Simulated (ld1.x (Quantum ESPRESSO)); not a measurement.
# PW91 PAW dataset for hafnium (Hf), scalar-relativistic all-electron reference.

ld1.x (Quantum ESPRESSO) 7.5 input, shortened:

```
&input
   title='Hf', zed=72., rel=1, dft='PW91', iswitch=3,
   config='[Xe] 4f14 5d2 6s2 6p0'
 /
 &inputp
   pseudotype=3, lpaw=.true., tm=.true., lloc=-1, rcloc=2.30,
   nlcc=.true., rcore=1.95,
   which_augfun='BESSEL', rmatch_augfun=2.30
 /
6
6S  1  0   2.00   0.00  2.05  2.45  0.0
6S  1  0   0.00   3.35  2.05  2.45  0.0
6P  2  1   0.00   0.00  3.70  4.85  0.0
6P  2  1   0.00   0.85  3.70  4.85  0.0
5D  3  2   2.00   0.00  2.40  2.95  0.0
5D  3  2   0.00   0.35  2.40  2.95  0.0
 &test
   configts(1)='5d2 6s2 6p0'
 /
```

Task: Does the generator finish with these settings?

Result: No. ld1.x (Quantum ESPRESSO) 7.5 stopped with "new_paw_hamiltonian: negative rho": the spherical valence density built from the smooth waves and the augmentation charge turned negative at some radius.

Cost: the calculation behind this lasted 0.3 s of wall time on one thread (processor not recorded).
